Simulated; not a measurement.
Results of a calculation; reference values are marked as such.
The radon ion Rn8+, configuration [Xe] 4f14 5d10. Level of theory: Dirac Kohn-Sham, BLYP, spin-unpolarised, spherical densities, finite nucleus; Fermi nuclear charge, rms radius 5.6915 fm (a radial shooting solver on a logarithmic mesh with Libxc functionals).

Normalised radial functions P(r) = r R(r) (large component), r in bohr:

r	4f7/2
0.001523	0.0000
0.002015	0.0000
0.002645	0.0000
0.003472	0.0000
0.004593	0.0000
0.006029	0.0000
0.007978	0.0001
0.01047	0.0003
0.01374	0.0007
0.01819	0.0019
0.02387	0.0050
0.03158	0.0129
0.04146	0.0315
0.05441	0.0727
0.072	0.1607
0.0945	0.3208
0.124	0.5812
0.1641	0.9489
0.2154	1.3287
0.285	1.5909
0.3741	1.5770
0.4911	1.2790
0.6498	0.8148
0.8529	0.4031
1.119	0.1453
1.481	0.0338
1.944	0.0049
2.572	0.0003
3.377	0.0000

4f7/2: eigenvalue -316.44 eV, 0 radial nodes, <r> = 0.410 bohr, 90 % of the charge inside 0.642 bohr.

Run time: the calculation behind this needed 0.13 s of wall time on one thread (processor not recorded).
